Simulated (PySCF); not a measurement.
Ligands exchanged one at a time, In NH2-N(CH3)2. Isolated molecules, 0 K electronic values unless said otherwise. One relaxed conformer stands for each flexible species; it need not be the lowest. Strings in code marks are SMILES.

Computed with PBE-D3(BJ)/def2-TZVP // PBE0-D3(BJ)/def2-SVP (PySCF). 

```tsv
species	LUMO (eV)	HOMO–LUMO gap (eV)
0 of 3 NH2 replaced by N(CH3)2 (`[In]([NH2])([NH2])[NH2]`)	…	3.73
1 of 3 NH2 replaced by N(CH3)2	-1.67	2.80
2 of 3 NH2 replaced by N(CH3)2 (`C[N](C)[In]([NH2])[N](C)C`)	-1.65	2.70
```

What belongs in the gaps?


- 0 of 3 NH2 replaced by N(CH3)2 (`[In]([NH2])([NH2])[NH2]`), LUMO (eV): -1.63
